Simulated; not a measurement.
Total energies of C$_{4}$H$_{10}$GaN, SMILES `CC#[N+][GaH-]([CH3])[CH3]`.

| atom | x (Å) | y (Å) | z (Å) |
| --- | --- | --- | --- |
| C1 | 2.148 | -1.235 | -2.286 |
| C2 | 1.251 | -0.882 | -1.211 |
| N3 | 0.540 | -0.605 | -0.358 |
| Ga4 | -0.816 | -0.058 | 1.264 |
| C5 | 0.170 | 1.537 | 1.925 |
| C6 | -2.455 | 0.222 | 0.174 |
| H7 | 1.625 | -1.166 | -3.241 |
| H8 | 3.000 | -0.554 | -2.294 |
| H9 | 2.507 | -2.256 | -2.147 |
| H10 | -0.679 | -1.414 | 2.076 |
| H11 | 0.231 | 2.317 | 1.161 |
| H12 | -0.346 | 1.964 | 2.789 |
| H13 | 1.185 | 1.285 | 2.243 |
| H14 | -2.327 | 1.036 | -0.544 |
| H15 | -3.295 | 0.487 | 0.823 |
| H16 | -2.739 | -0.680 | -0.374 |

Charge 0, multiplicity 1. Correlated methods include outer-core shells of Ga, which these sets cover unevenly. Scalar relativity is left out up to krypton. The structure was optimised at the PBE0-D4/def2-TZVP level. Basis def2-TZVPP.

RPA on PBE orbitals: Hartree–Fock energy of these orbitals -2134.99587 Eh, correlation -1.83044 Eh (frozen core).

| functional | energy without D4 (Eh) | D4 term (kJ/mol) |
| --- | --- | --- |
| LDA (SPW92) | -2133.13212 | – |
| PBE | -2137.53884 | -30.3 |
| revPBE | -2137.91897 | -88.6 |
| BLYP | -2138.09106 | -64.9 |
| r2SCAN | -2137.98360 | -8.1 |
| B97M-V | -2137.75465 | – |
| PBE0 | -2137.60574 | -26.0 |
| B3LYP | -2138.18983 | -48.2 |
| r2SCANh | -2137.96282 | -8.7 |
| r2SCAN0 | -2137.93346 | -9.5 |
| HSE06 (plane-wave form) | -2137.59208 | -24.3 |
| BHLYP | -2137.96378 | -37.5 |
| CAM-B3LYP | -2138.12663 | -26.5 |
| LC-ωPBE | -2137.73768 | – |
| ωB97X-V | -2137.88553 | – |
| ωB97M-V | -2137.91002 | – |
| B2PLYP | -2137.57112 | – |
| PBE-QIDH | -2137.24337 | – |

B3LYP takes the VWN-RPA correlation (the form of Gaussian; ORCA's B3LYP/G). HSE06 is the plane-wave form, built on full-range PBE exchange. The double hybrids freeze the cores in their second-order part.

LC-ωPBE has ω = 0.4 bohr⁻¹.

Wall-clock times of runs on this molecule (16 atoms): LC-wPBE/def2-TZVPP single point, 6 s; PBE0-D4/def2-TZVPP single point, 11 s; wB97X-V/def2-TZVPP single point, 18 s; wB97M-V/def2-TZVPP single point, 27 s; PBE0-D4/def2-TZVP relaxation, 70 s; PBE0-D4/def2-TZVP vibrational analysis, 9.4 min. They ran on 4 threads of Arm Neoverse V1. The hosts were shared, so the times are rough. The program was a development build.
